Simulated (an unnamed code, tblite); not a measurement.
Removing and adding an electron: trans-PtH(phosphinine)2Cl (C10H11ClP2Pt). The state is a singlet with charge 0. Geometry: PBE-D4/def2-SVP. The unnamed code, gas phase; energy differences of separate SCF runs; the oxidised species was run as a doublet alone; the reduced species was run as a doublet alone.

Cartesian coordinates in Å:
```
Pt 0.0193 0.0029 -0.0054
H 1.5509 0.1880 -0.3650
P 0.0359 -1.9556 -1.1382
C -1.3123 -3.0268 -1.3147
C -1.2194 -4.2230 -2.0335
C -0.0465 -4.6665 -2.6731
C 1.1610 -3.9460 -2.6534
C 1.3294 -2.7180 -2.0000
H -2.2468 -2.7061 -0.8262
H -2.1207 -4.8552 -2.1023
H -0.0753 -5.6238 -3.2153
H 2.0294 -4.3713 -3.1836
H 2.3031 -2.2043 -2.0226
Cl -2.3400 -0.2833 0.5494
P 0.0883 1.9717 1.1075
C -1.2398 2.7028 1.9427
C -1.1131 3.9259 2.6092
C 0.0806 4.6697 2.6667
C 1.2768 4.2550 2.0547
C 1.4120 3.0657 1.3265
H -2.1894 2.1437 1.9156
H -2.0035 4.3298 3.1197
H 0.0783 5.6226 3.2173
H 2.1635 4.9035 2.1525
H 2.3784 2.7986 0.8714
```

In the def2 sets Pt takes a core potential; there is no spin–orbit coupling. The xTB rows come from tblite.

```csv
level,−HOMO (eV),vertical IE (eV),−LUMO (eV),vertical EA (eV),HOMO–LUMO gap (eV),IE − EA (eV),remarks
GFN1-xTB,11.19,13.23,8.84,6.87,2.34,6.36,–
PBE0-D4/def2-SVP,6.38,8.07,2.31,1.10,4.07,6.98,"HOMO above zero (-1 doublet), restricted SCF unstable in HF (singlet)"
```

Question: Estimate the rows for GFN2-xTB, PBE-D4/def2-SVP.

Answer: 
```tsv
level	−HOMO (eV)	vertical IE (eV)	−LUMO (eV)	vertical EA (eV)	HOMO–LUMO gap (eV)	IE − EA (eV)	remarks
GFN2-xTB	9.48	11.87	7.88	6.06	1.60	5.82	–
PBE-D4/def2-SVP	5.07	–	2.96	1.18	2.11	–	HOMO above zero (-1 doublet), restricted SCF unstable in HF (singlet)
```

Run but left out: PBE-D4/def2-SVP (charge +1 doublet: an occupied level 0.07 eV above an empty one).   A HOMO above zero means that the electron is unbound at that level or that self-interaction error raises the level; the energy of removing that electron tells which. Raw xTB energy differences between charge states are shifted by several eV; the methods need an empirical correction for them. Sets without diffuse functions give affinities that are too small.

Wall-clock times with 25 atoms in the input: PBE-D4/def2-SVP single point in the unnamed code (2 runs), 12 to 35 s each on 6 threads; PBE0-D4/def2-SVP single point in the unnamed code (3 runs), 20 to 99 s each on 6 threads. They ran on AMD EPYC. The hosts were shared, so the times are rough. The unnamed code was a development build.
